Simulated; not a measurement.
Results of a calculation; reference values are marked as such.
All-electron atom: Ds in [Hg] 5f14 6p4 6d9 7s1 7p2 (a chosen configuration; the ground configuration is not known). Level of theory: scalar-relativistic Kohn-Sham, r2SCAN, spin-unpolarised, spherical densities, finite nucleus; meta-GGA in the generalised Kohn-Sham scheme; Fermi nuclear charge, rms radius 6.05 fm (estimated from 0.836 A^(1/3) + 0.57 fm) (a radial shooting solver on a logarithmic mesh with Libxc functionals).

X-ray form factor f0, the Fourier transform of the density (f0(0) = 110):

sin(theta)/lambda (1/angstrom),f0 (electrons)
0.05,108.288
0.1,104.172
0.15,99.138
0.2,93.913
0.25,88.793
0.3,83.929
0.4,75.178
0.5,67.692
0.6,61.284
0.8,51.066
1,43.576
1.25,36.881
1.5,31.897
2,24.101

Time and hardware: the calculation behind this took 0.23 s on one thread (processor not recorded).
